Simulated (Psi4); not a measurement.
H2O2Zn, singlet, at a GFN2-xTB geometry (such geometries of metal compounds can be far from the true shape), with bond 5-4 at 2.0 times its length.

Psi4 was given this input:
```
memory 2 GB

molecule mol {
0 1
  Zn   -0.000436    0.169482    0.031072
  O     1.253232   -0.157725   -1.081838
  H     1.826601    0.515612   -1.441727
  O    -1.251444   -0.537476    0.954383
  H    -2.404212    0.460556    2.104029
}

set basis 6-31g
set reference rks

energy('blyp')
print_variables()
```

**Question.** What is the computed nuclear repulsion energy (BLYP/6-31G (Psi4))?

**Answer.** 179.4667 Eh

**Question.** What dipole moment does BLYP/6-31G give?

**Answer.** 3.51 D

**Question.** Give the total energy at the level BLYP/6-31G.

**Answer.** -1930.6064 Eh
